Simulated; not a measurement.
The numbers below are computed, except where a source is named.
Neutral hassium, configuration [Rn] 5f14 6d6 7s2. Code: a radial shooting solver on a logarithmic mesh with Libxc functionals. Model: scalar-relativistic Kohn-Sham, LDA (Slater exchange, Perdew-Wang correlation), spin-polarised, spherical densities, finite nucleus; open shells are filled with parallel spins first (spin-orbit coupling, left out, can overturn this in heavy ions); Fermi nuclear charge, rms radius 5.97 fm (estimated from 0.836 A^(1/3) + 0.57 fm); hard spherical wall at 3.5 bohr.

Normalised radial functions P(r) = r R(r), r in bohr:

```
   r/bohr * 6d up, o 6d down, + 7p up (the largest magnitude, 0.884, reaches the edge; | marks zero, & curves that meet)
 0.001656                             &
 0.001913                             &
 0.002209                             &
 0.002551                             &
 0.002923                             &
 0.003375                             &+
 0.003898                             &+
 0.004466                             &+
 0.005158                             &+
 0.005957                             &+
 0.006879                             & +
 0.007881                             & +
 0.009102                             & +
  0.01051                             &  +
  0.01204                             &  +
  0.01391                             |& +
  0.01606                             |&  +
  0.01855                             |&  +
  0.02125                             |&  +
  0.02455                             | & +
  0.02835                             | & +
  0.03248                             |  &
  0.03751                             | + &
  0.04332                             |+  &
  0.05002                            +|    &
  0.05731                           + |     &
  0.06619                         +   |     &
  0.07644                        +    |     &
  0.08758                       +     |    &
   0.1011                        +    |  *o
   0.1168                          +  |&
   0.1349                           & +
   0.1545                         &   |  +
   0.1785                      &      |     +
   0.2061                     &       |       +
   0.2362                     o*      |      +
   0.2727                        &    |   +
    0.315                           +&|
   0.3638                      +      |    &
   0.4168                   +         |        &
   0.4813                  +          |           &
   0.5559                      +      |          *o
   0.6368                             +       &
   0.7355                             | &     +
   0.8494                        &    |             +
   0.9809                &            |                +
    1.124          &                  |               +
    1.298     &                       |         +
    1.499   &                         +
    1.717   &               +         |
    1.983     &  +                    |
     2.29  +      &                   |
    2.645   +          &              |
    3.031            +        &       |
      3.5                             &
```

6d up: eigenvalue 5.048 eV, 3 radial nodes at r = 0.125, 0.320, 0.769 bohr, <r> = 1.78 bohr, 90 % of the charge inside 2.53 bohr. 6d down: eigenvalue 7.184 eV, 3 radial nodes at r = 0.124, 0.320, 0.768 bohr, <r> = 1.78 bohr, 90 % of the charge inside 2.53 bohr. 7p up (empty): eigenvalue 23.690 eV, 5 radial nodes at r = 0.0477, 0.135, 0.302, 0.641, 1.51 bohr, <r> = 2.20 bohr, 90 % of the charge inside 2.92 bohr.

Run time: the run behind this took 0.43 s of wall time on one thread (processor not recorded).
